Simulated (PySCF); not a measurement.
The PySCF input:
```python
from pyscf import gto, scf, mp

mol = gto.M(
    atom='''
Cl    2.52664196   -1.88834712   -0.31133572
Si    1.79144924   -0.10298232   -0.30640423
Cl    2.70840862    1.57627649   -0.56414314
O     0.25529141   -0.00244225   -0.06080890
Si   -1.46914408    0.08758033    0.24516675
Cl   -1.55403747    1.43055866    1.69280066
Cl   -1.90996954   -1.76373290    0.77877591
Cl   -2.15660849    0.65907819   -1.51705088
''',
    basis='6-31g*',
    charge=1,
    verbose=3,
)

mf = scf.RHF(mol)
mf.kernel()

pt = mp.MP2(mf, frozen=36)
pt.kernel()
print('E(MP2) = %.10f' % pt.e_tot)
```

Q: What is the computed nuclear repulsion energy (MP2/6-31G* (PySCF))?

A: 1051.5407 Eh

Q: Predict the SCF-reference Mulliken (on the basis functions themselves) charges in atom order from MP2/6-31G*.

A: Cl1 -0.02, Si2 1.22, Cl3 -0.02, O4 -0.81, Si5 1.12, Cl6 -0.16, Cl7 -0.16, Cl8 -0.16

Q: What SCF-reference HOMO energy does MP2/6-31G* give?

A: -16.65 eV
